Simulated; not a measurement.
## Redistribution: C3H5Br + C2H7N → C3H7N + C2H5Br

Species: C3H5Br (allyl bromide) `C=CCBr`, singlet; C2H7N (ethanamine) `CCN`, singlet; C3H7N (allylamine) `C=CCN`, singlet; C2H5Br (bromoethane) `CCBr`, singlet. The partners trade Br for NH2; both sit on C, so the bond types are kept.

Shapes, held fixed at every level: PBE0-D4/def2-TZVP. Flexible molecules stand in one conformer, not always the lowest. Programs: an electronic-structure code. The zero-point and thermal change to 298 K, harmonic and unscaled (PBE0-D4/def2-TZVP), is -0.2 kJ/mol.

```csv
level,kind,ΔH(298 K) (kJ/mol),less CCSD(T)/def2-TZVPP
HF/def2-SVP,Hartree–Fock,+3.0,-1.5
SPW92/def2-TZVPP,LDA,+6.7,+2.2
PBE-D4/def2-TZVPP,GGA,+7.2,+2.7
MP2/def2-SVP,perturbation theory,+5.7,+1.2
MP2/def2-TZVPP,perturbation theory,+5.2,+0.7
CCSD/def2-SVP,coupled cluster or CI,+4.4,-0.1
CCSD(T)/def2-TZVPP,coupled cluster or CI,+4.5,0.0
```

The highest level, CCSD(T)/def2-TZVPP, gives ΔH(298 K) = +4.5 kJ/mol; the levels span +3.0 to +7.2. The column of differences is taken from that level and isn't an error. No measured value is set beside it here. Relativity is left out for Br. Outer-core shells of Br are correlated in most correlated rows, in sets that cover them unevenly.

Cost: 20 timed runs behind this (inputs of 8 to 11 atoms) took 0.65 to 86 s of wall time each (median 2.7 s), on 2 to 4 threads of Intel Xeon Platinum 8488C (where recorded). Some hosts were shared, and the program was a development build.
